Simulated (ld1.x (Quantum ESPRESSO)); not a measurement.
**PBEsol TM dataset for Np (Z = 93), scalar-relativistic all-electron reference.**

```json
{
 "Element": "Np",
 "Generator": "ld1.x (Quantum ESPRESSO) 7.5",
 "Type": "norm-conserving Troullier–Martins (Kleinman–Bylander form)",
 "Functional": "PBEsol",
 "Relativity": "scalar-relativistic",
 "Frozen core": "[Xe] 4f14 5d10",
 "Valence charge": "15",
 "Reference configuration": "5f4 6s2 6p6 6d1.5 7s1.5 7p0",
 "Partial waves": "6s (bound): rc 2.25 bohr; 6p (bound): rc 2.40 bohr; 6d (bound): rc 3.15 bohr; 5f (bound): rc 1.45 bohr",
 "Local potential": "all-electron potential smoothed inside 2.00 bohr (lloc = -2)",
 "Core correction": "Bessel-smoothed model core inside 0.85 bohr"
}
```

Occupied shells without a wave of their own: 7s. They enter only through the test configuration that unscreens the potential, and ld1.x also counts them in the model core charge.

All-electron outer shells of the reference configuration (PBEsol, scalar-relativistic, ld1.x):

```csv
shell,level (eV),outermost node (bohr),outermost maximum (bohr)
5p,-216.85,0.40,0.69
5d,-104.18,0.42,0.78
6s,-49.56,0.76,1.32
6p,-23.60,0.87,1.58
7s,-4.17,1.71,3.42
5f,-3.86,0.43,1.02
6d,-2.05,1.05,2.38
7p,-1.05,2.18,4.98
```

Task: Does the generator finish with these settings?

Result: Yes, a potential is produced.

Task: Estimate the cutoffs (Ry, on a coarse ladder) from which the occupation-weighted sum of valence levels, in a spherical-Bessel basis at the reference potential, stays within 10 and 1 mRy of its value at 400 Ry.

Result: 110 Ry and 140 Ry.

Task: What does a ghost test show?

Result: No extra level below or beside the all-electron valence levels (s, p, d, f tested).

Task: Which valence shell sets the plane-wave cutoff?

Result: 5f: its level needs 120 Ry to come within 1 mRy, against 35 Ry for 6s.

Task: Tests: 5f4 6s2 6p6 6d1 7s2 7p0; 5f4 6s2 6p6 6d1 7s1 7p0; 5f4 6s2 6p6 6d1 7s0 7p0; 5f5 6s2 6p6 6d0 7s2 7p0; 5f4 6s2 6p5 6d1 7s2 7p0; 5f4 6s2 6p6 6d0 7s2 7p1; 5f4 6s2 6p6 6d2 7s1 7p0. Which has the largest error in its energy relative to the reference configuration, and how large is it?

Result: 5f4 6s2 6p5 6d1 7s2 7p0, with -204 meV (all-electron minus pseudo) on +27.42 eV.

ld1.x takes every shell without a wave as core, so the model core holds the 7s electrons as well and exchange and correlation see them twice. This cancels in the reference configuration, but the file is broken for other ones, and its errors say nothing about a proper core correction.

Time and hardware: the run behind this needed 3.9 s of wall time on one thread (processor not recorded).
